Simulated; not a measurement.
Species: Tb50+. Configuration: [Ne] 3s1.5 3p3 3d0.5 (fractional occupations, a model configuration). All-electron calculation, Dirac Kohn-Sham, XLYP, spin-unpolarised, spherical densities, finite nucleus; open shells are shared between the two j in proportion to 2j + 1; Fermi nuclear charge, rms radius 5.06 fm. Program: a radial shooting solver on a logarithmic mesh with Libxc functionals.

Unscreened Slater integrals over Kohn-Sham orbitals (cm^-1). Large and small components are both included. Empty in this configuration: 4s1/2.

integral,value
"F0(3d5/2,3d5/2)",1048000
"F2(3d5/2,3d5/2)",545960
"F4(3d5/2,3d5/2)",354240
"F0(3d5/2,3d3/2)",1056800
"F2(3d5/2,3d3/2)",548540
"G2(3d5/2,3d3/2)",540100
"G4(3d5/2,3d3/2)",350300
"F0(3d5/2,3p3/2)",962020
"F2(3d5/2,3p3/2)",458880
"G1(3d5/2,3p3/2)",468770
"G3(3d5/2,3p3/2)",319620
"F0(3d5/2,3p1/2)",989130
"G3(3d5/2,3p1/2)",342540
"F0(3d5/2,4s1/2)",596960
"G2(3d5/2,4s1/2)",55989
"F0(3d3/2,3d3/2)",1065800
"F2(3d3/2,3d3/2)",551520
"F0(3d3/2,3p3/2)",968640
"F2(3d3/2,3p3/2)",457410
"G1(3d3/2,3p3/2)",461720
"G3(3d3/2,3p3/2)",314670
"F0(3d3/2,3p1/2)",996400
"G1(3d3/2,3p1/2)",511310
"F0(3d3/2,4s1/2)",598920
"G2(3d3/2,4s1/2)",55694
"F0(3p3/2,3p3/2)",912950
"F2(3p3/2,3p3/2)",455470
"F0(3p3/2,3p1/2)",934550
"G2(3p3/2,3p1/2)",457650
"F0(3p3/2,4s1/2)",582850
"G1(3p3/2,4s1/2)",61073
"F0(3p1/2,3p1/2)",958550
"F0(3p1/2,4s1/2)",588830
"G1(3p1/2,4s1/2)",62086
"F0(4s1/2,4s1/2)",476230

The calculation behind this took 0.06 s on one thread (processor not recorded).
